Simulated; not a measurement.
Start from `[CH3][AlH][CH2][TeH]` and change one atom or group to get `[CH3][AlH][CH2][GeH3]`.

PBE0-D4/def2-TZVP geometries, multiplicity 1. Each molecule was computed in one conformer, which needn't be the lowest.

Elements past krypton have def2 core potentials. Scalar relativity is left out up to krypton.

```tsv
property	`[CH3][AlH][CH2][TeH]`
HOMO–LUMO gap (B3LYP/def2-TZVPP) / eV	5.14
LUMO energy (PBE/def2-TZVPP) / eV	-1.85
LUMO energy (PBE0/def2-TZVPP) / eV	-1.03
size of the dipole moment (PBE/def2-TZVPP) / D	1.44
HOMO–LUMO gap (ωB97M-V/def2-TZVPP) / eV	9.37
HOMO energy (B3LYP/def2-TZVPP) / eV	-6.40
```

(1) Give the same properties after the change, and the shifts. (Estimate.)

## Answers

(1) Computed: 
```tsv
property	`[CH3][AlH][CH2][GeH3]`	shift
HOMO–LUMO gap (B3LYP/def2-TZVPP) / eV	6.28	1.14
LUMO energy (PBE/def2-TZVPP) / eV	-1.79	0.06
LUMO energy (PBE0/def2-TZVPP) / eV	-1.02	0.01
size of the dipole moment (PBE/def2-TZVPP) / D	0.98	-0.46
HOMO–LUMO gap (ωB97M-V/def2-TZVPP) / eV	10.45	1.08
HOMO energy (B3LYP/def2-TZVPP) / eV	-7.53	-1.13
```

Dipoles are sizes alone; their direction can turn.

B3LYP here is the variant with VWN-RPA as its local correlation; programs differ in this.

Spin–orbit coupling is left out; it splits and shifts lone-pair levels of the heavy atoms by tenths of an eV.

Positive LUMOs are unbound, so they and the gaps depend on the basis.

Wall times of runs on species here (11 to 13 atoms): PBE0-D4/def2-TZVPP single point (2 runs), 3.4 to 4.4 s each; wB97M-V/def2-TZVPP single point (2 runs), 14 to 16 s each; PBE0-D4/def2-TZVP relaxation (2 runs), 32 to 62 s each. They ran on 4 threads of Arm Neoverse V1. The hosts were shared with other jobs. The program was a development build.
